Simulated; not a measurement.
Nudged elastic band run: CH₈BNO

Input:

```yaml
crystal:
  periodic: [false, false, false]
  atoms:
    - { symbol: B, position_ang: [0.190455, -1.138875, 0.398721] }
    - { symbol: "N", position_ang: [0.358761, -0.37974, 1.555572] }
    - { symbol: H, position_ang: [-0.333266, -0.311997, 2.269841] }
    - { symbol: H, position_ang: [1.227489, 0.037063, 1.811146] }
    - { symbol: H, position_ang: [1.092505, -1.231015, -0.373786] }
    - { symbol: H, position_ang: [-0.858795, -1.665655, 0.195601] }
    - { symbol: O, position_ang: [-0.653991, 2.695495, 1.270155] }
    - { symbol: C, position_ang: [-1.681062, 3.123786, 0.423857] }
    - { symbol: H, position_ang: [-1.375711, 3.127996, -0.620291] }
    - { symbol: H, position_ang: [-2.573605, 2.5088, 0.520362] }
    - { symbol: H, position_ang: [-1.933347, 4.136353, 0.708189] }
    - { symbol: H, position_ang: [-0.397934, 1.813391, 1.036834] }
basis:
  gaussian: { orbitals: "6-31G*" }
hamiltonian:
  xc: hf
neb:
  order_check: false
  images: 5
  f_tol: 0.03
  max_iterations: 60
  final_atoms:
    - { symbol: B, position_ang: [-0.08334172, 0.49925798, 0.13991612] }
    - { symbol: "N", position_ang: [0.15583745, 0.11153225, 1.83569838] }
    - { symbol: H, position_ang: [-0.664248, 0.29021215, 2.38738202] }
    - { symbol: H, position_ang: [0.41148571, -0.85208245, 1.9571083] }
    - { symbol: H, position_ang: [0.97125054, 0.14966522, -0.33160576] }
    - { symbol: H, position_ang: [-1.03729972, -0.19299985, -0.1455095] }
    - { symbol: O, position_ang: [-0.2792184, 1.89943177, 0.11174471] }
    - { symbol: C, position_ang: [-1.56035983, 2.41403186, 0.23536641] }
    - { symbol: H, position_ang: [-2.24950982, 1.96337008, -0.47490004] }
    - { symbol: H, position_ang: [-1.97514522, 2.2649319, 1.23608225] }
    - { symbol: H, position_ang: [-1.52740272, 3.48284352, 0.05305469] }
    - { symbol: H, position_ang: [0.89945072, 0.68540758, 2.19186342] }
  initial_path:
    images:
      - { positions_ang: [[0.190455, -1.138875, 0.398721], [0.358761, -0.37974, 1.555572], [-0.333266, -0.311997, 2.269841], [1.227489, 0.037063, 1.811146], [1.092505, -1.231015, -0.373786], [-0.858795, -1.665655, 0.195601], [-0.653991, 2.695495, 1.270155], [-1.681062, 3.123786, 0.423857], [-1.375711, 3.127996, -0.620291], [-2.573605, 2.5088, 0.520362], [-1.933347, 4.136353, 0.708189], [-0.397934, 1.813391, 1.036834]] }
      - { positions_ang: [[0.10469143, -0.78032988, 0.28041048], [0.25975985, -0.22799545, 1.68183112], [-0.48243372, -0.25491425, 2.35995121], [1.14366793, 0.14775355, 2.00185085], [1.03531879, -0.86234502, -0.45480288], [-0.95091594, -1.13989169, -0.02949], [-0.51035931, 2.32499176, 1.00524785], [-1.5930116, 2.8641981, 0.4044437], [-1.66044601, 2.65315673, -0.42472656], [-2.28435814, 2.58171581, 0.80251368], [-1.70532949, 3.82421974, 0.36470268], [-0.29508479, 1.5850426, 1.20426888]] }
      - { positions_ang: [[0.01892785, -0.42178476, 0.16209996], [0.1607587, -0.07625089, 1.80809024], [-0.63160145, -0.19783151, 2.45006142], [1.05984686, 0.2584441, 2.19255569], [0.97813258, -0.49367504, -0.53581977], [-1.04303687, -0.61412838, -0.254581], [-0.36672762, 1.95448852, 0.7403407], [-1.50496121, 2.60461021, 0.38503039], [-1.94518102, 2.17831746, -0.22916213], [-1.99511129, 2.65463161, 1.08466537], [-1.47731197, 3.51208647, 0.02121635], [-0.19223558, 1.3566942, 1.37170376]] }
      - { positions_ang: [[-0.06683572, -0.06323964, 0.04378944], [0.06175756, 0.07549366, 1.93434937], [-0.78076917, -0.14074876, 2.54017163], [0.9760258, 0.36913466, 2.38326054], [0.92094637, -0.12500506, -0.61683665], [-1.13515781, -0.08836507, -0.479672], [-0.22309593, 1.58398528, 0.47543356], [-1.41691081, 2.34502231, 0.36561709], [-2.22991603, 1.7034782, -0.03359769], [-1.70586443, 2.72754742, 1.36681705], [-1.24929446, 3.19995321, -0.32226997], [-0.08938636, 1.1283458, 1.53913864]] }
      - { positions_ang: [[-0.07233772, 0.12425957, 0.07583166], [0.09311752, 0.08750652, 1.90146571], [-0.74192878, 0.00290487, 2.48924176], [0.78784577, -0.03793771, 2.24120979], [0.93771443, -0.0334483, -0.52175969], [-1.10253844, -0.12324333, -0.3682845], [-0.24180342, 1.68913411, 0.35420394], [-1.46472715, 2.36802549, 0.3222002], [-2.23644729, 1.79010882, -0.18069847], [-1.79562469, 2.57334224, 1.32323879], [-1.34199721, 3.29424998, -0.19716175], [0.240226, 0.98069973, 1.75671357]] }
      - { positions_ang: [[-0.07783972, 0.31175877, 0.10787389], [0.12447749, 0.09951939, 1.86858205], [-0.70308839, 0.14655851, 2.43831189], [0.59966574, -0.44501008, 2.09915904], [0.95448248, 0.05810846, -0.42668273], [-1.06991908, -0.15812159, -0.256897], [-0.26051091, 1.79428294, 0.23297433], [-1.51254349, 2.39102867, 0.2787833], [-2.24297856, 1.87673945, -0.32779925], [-1.88538496, 2.41913707, 1.27966052], [-1.43469997, 3.38854675, -0.07205353], [0.56983836, 0.83305365, 1.97428849]] }
      - { positions_ang: [[-0.08334172, 0.49925798, 0.13991612], [0.15583745, 0.11153225, 1.83569838], [-0.664248, 0.29021215, 2.38738202], [0.41148571, -0.85208245, 1.9571083], [0.97125054, 0.14966522, -0.33160576], [-1.03729972, -0.19299985, -0.1455095], [-0.2792184, 1.89943177, 0.11174471], [-1.56035983, 2.41403186, 0.23536641], [-2.24950982, 1.96337008, -0.47490004], [-1.97514522, 2.2649319, 1.23608225], [-1.52740272, 3.48284352, 0.05305469], [0.89945072, 0.68540758, 2.19186342]] }
```

Command:

```bash
$ dft run input.yaml --threads 1 --pin off --max-ram 2048MiB --backend cpu --events-out ev --progress --plain --runs-dir out
```

Output, in part (warnings, iteration lines, the closing report on the highest movable image, with atoms numbered from 0):

```
NEB end point (image 0): max|allowed force component| = 7.556e-3 eV/Å (the criterion of neb.relax_end_points is 1.000e-2)
NEB end point (image 6): max|allowed force component| = 1.395e-2 eV/Å (the criterion of neb.relax_end_points is 1.000e-2)
NEB iter   1: max|band force component| = 2.186e1 eV/Å  barrier→ = 5.9194 eV  barrier← = 6.2646 eV  Δτ_max = 0.2000 Å  (224 SCF iters)
NEB iter   2: max|band force component| = 2.745e0 eV/Å  barrier→ = 2.1401 eV  barrier← = 2.4853 eV  Δτ_max = 0.2000 Å  (157 SCF iters)
NEB iter   3: max|band force component| = 1.879e0 eV/Å  barrier→ = 1.9206 eV  barrier← = 2.2658 eV  Δτ_max = 0.2000 Å  (151 SCF iters)
NEB iter   4: max|band force component| = 4.485e0 eV/Å  barrier→ = 1.9307 eV  barrier← = 2.2759 eV  Δτ_max = 0.0997 Å  (151 SCF iters)
NEB iter   5: max|band force component| = 2.475e0 eV/Å  barrier→ = 1.5741 eV  barrier← = 1.9193 eV  Δτ_max = 0.1025 Å  (152 SCF iters)
NEB iter   6: max|band force component| = 2.172e0 eV/Å  barrier→ = 1.0697 eV  barrier← = 1.4149 eV  Δτ_max = 0.1009 Å  (152 SCF iters)
NEB iter   7: max|band force component| = 2.145e0 eV/Å  barrier→ = 0.7393 eV  barrier← = 1.0845 eV  Δτ_max = 0.0499 Å  (153 SCF iters)
NEB iter   8: max|band force component| = 1.449e0 eV/Å  barrier→ = 0.6209 eV  barrier← = 0.9661 eV  Δτ_max = 0.1012 Å  (154 SCF iters)
NEB iter   9: max|band force component| = 6.101e-1 eV/Å  barrier→ = 0.7307 eV  barrier← = 1.0759 eV  Δτ_max = 0.1326 Å  (152 SCF iters)
NEB iter  10: max|band force component| = 5.446e-1 eV/Å  barrier→ = 0.6850 eV  barrier← = 1.0302 eV  Δτ_max = 0.1979 Å  (150 SCF iters)
NEB iter  11: max|band force component| = 5.150e-1 eV/Å  barrier→ = 0.5746 eV  barrier← = 0.9198 eV  Δτ_max = 0.1403 Å  (151 SCF iters)
NEB iter  12: max|band force component| = 1.573e0 eV/Å  barrier→ = 0.4958 eV  barrier← = 0.8410 eV  CI = image 4  Δτ_max = 0.1990 Å  (151 SCF iters)
NEB iter  13: max|band force component| = 1.249e0 eV/Å  barrier→ = 0.9915 eV  barrier← = 1.3367 eV  CI = image 4  Δτ_max = 0.2000 Å  (152 SCF iters)
NEB iter  14: max|band force component| = 1.261e0 eV/Å  barrier→ = 1.3370 eV  barrier← = 1.6822 eV  CI = image 4  Δτ_max = 0.0969 Å  (152 SCF iters)
NEB iter  15: max|band force component| = 8.103e-1 eV/Å  barrier→ = 1.3422 eV  barrier← = 1.6874 eV  CI = image 4  Δτ_max = 0.1000 Å  (154 SCF iters)
NEB iter  16: max|band force component| = 7.319e-1 eV/Å  barrier→ = 1.2940 eV  barrier← = 1.6392 eV  CI = image 4  Δτ_max = 0.1001 Å  (146 SCF iters)
NEB iter  17: max|band force component| = 4.024e-1 eV/Å  barrier→ = 1.2270 eV  barrier← = 1.5723 eV  CI = image 4  Δτ_max = 0.2000 Å  (145 SCF iters)
NEB iter  18: max|band force component| = 2.490e0 eV/Å  barrier→ = 1.1947 eV  barrier← = 1.5399 eV  CI = image 4  Δτ_max = 0.1011 Å  (144 SCF iters)
NEB iter  19: max|band force component| = 6.954e-1 eV/Å  barrier→ = 1.1907 eV  barrier← = 1.5360 eV  CI = image 4  Δτ_max = 0.1284 Å  (148 SCF iters)
NEB iter  20: max|band force component| = 3.287e-1 eV/Å  barrier→ = 1.1863 eV  barrier← = 1.5315 eV  CI = image 4  Δτ_max = 0.1321 Å  (154 SCF iters)
NEB iter  21: max|band force component| = 1.024e-1 eV/Å  barrier→ = 1.1809 eV  barrier← = 1.5261 eV  CI = image 4  Δτ_max = 0.1958 Å  (151 SCF iters)
NEB iter  22: max|band force component| = 4.148e-1 eV/Å  barrier→ = 1.1777 eV  barrier← = 1.5230 eV  CI = image 4  Δτ_max = 0.1002 Å  (152 SCF iters)
NEB iter  23: max|band force component| = 4.767e-1 eV/Å  barrier→ = 1.1769 eV  barrier← = 1.5221 eV  CI = image 4  Δτ_max = 0.0507 Å  (154 SCF iters)
NEB iter  24: max|band force component| = 4.370e-1 eV/Å  barrier→ = 1.1763 eV  barrier← = 1.5216 eV  CI = image 4  Δτ_max = 0.0500 Å  (156 SCF iters)
NEB iter  25: max|band force component| = 3.933e-1 eV/Å  barrier→ = 1.1760 eV  barrier← = 1.5212 eV  CI = image 4  Δτ_max = 0.0501 Å  (155 SCF iters)
NEB iter  26: max|band force component| = 2.881e-1 eV/Å  barrier→ = 1.1759 eV  barrier← = 1.5211 eV  CI = image 4  Δτ_max = 0.0323 Å  (139 SCF iters)
NEB iter  27: max|band force component| = 1.641e-1 eV/Å  barrier→ = 1.1759 eV  barrier← = 1.5211 eV  CI = image 4  Δτ_max = 0.0340 Å  (133 SCF iters)
NEB iter  28: max|band force component| = 6.550e-2 eV/Å  barrier→ = 1.1758 eV  barrier← = 1.5211 eV  CI = image 4  Δτ_max = 0.0167 Å  (128 SCF iters)
NEB iter  29: max|band force component| = 2.953e-2 eV/Å  barrier→ = 1.1758 eV  barrier← = 1.5210 eV  CI = image 4  Δτ_max = 0.0000 Å  (286 SCF iters)
Total energy: -5346.63627839 eV, -196.4852591506 hartree
Atom 0 at    -0.248596     0.133577     0.367916 Å, force     0.002195     0.001240     0.002811 eV/Å
Atom 1 at     0.255477     0.112654     1.866157 Å, force    -0.001645    -0.000507    -0.003137 eV/Å
Atom 2 at    -0.336260    -0.328405     2.542055 Å, force     0.000288     0.000064     0.000223 eV/Å
Atom 3 at     1.205373    -0.161813     2.023127 Å, force    -0.000002     0.000586    -0.000069 eV/Å
Atom 4 at     0.566114    -0.228318    -0.430543 Å, force    -0.000477    -0.000095    -0.000796 eV/Å
Atom 5 at    -1.366866    -0.289801     0.246450 Å, force    -0.000027    -0.000027     0.000254 eV/Å
Atom 6 at    -0.278793     1.730440     0.438273 Å, force    -0.000595    -0.001260     0.004152 eV/Å
Atom 7 at    -1.461221     2.450474     0.207681 Å, force    -0.001832     0.001468    -0.002098 eV/Å
Atom 8 at    -1.733463     2.362407    -0.835697 Å, force     0.000145    -0.000292     0.000602 eV/Å
Atom 9 at    -2.278847     2.074981     0.814958 Å, force     0.000851     0.000151    -0.000305 eV/Å
Atom 10 at    -1.288098     3.493312     0.441126 Å, force     0.000522    -0.000583    -0.000490 eV/Å
Atom 11 at     0.026678     1.366095     1.514698 Å, force     0.000578    -0.000744    -0.001147 eV/Å
Dipole moment:    -0.115197     0.160703     0.497299 e Å
```

It converged. Neighbouring images differ by up to 1.5 eV, so the band resolves the path poorly. A vibrational analysis at the climbing image gives one clearly imaginary mode, 1840i cm⁻¹: a first-order saddle point. The orbitals stay closed-shell, which can raise the energy where a bond breaks towards radicals; this wasn't checked here.

Final band (atoms are numbered from 1 in the order of the input):

| image | path coordinate (Å) | energy (kJ/mol) | O7–H12 (Å) | B1–O7 (Å) | N2–H12 (Å) |
| --- | --- | --- | --- | --- | --- |
| 0 | 0.00 | 0.0 | 0.95 | 4.02 | 2.38 |
| 1 | 1.06 | 0.6 | 0.95 | 3.84 | 2.38 |
| 2 | 2.12 | 5.2 | 0.95 | 3.34 | 2.35 |
| 3 | 3.18 | 18.7 | 0.95 | 2.44 | 2.27 |
| 4 | 4.24 | 113.5 | 1.18 | 1.60 | 1.32 |
| 5 | 5.52 | -28.2 | 2.40 | 1.42 | 1.00 |
| 6 | 6.80 | -33.3 | 2.68 | 1.41 | 1.00 |

Run time: 2.3 min on 1 thread of Arm Neoverse V2, on a shared host, peak memory 0.16 GiB.
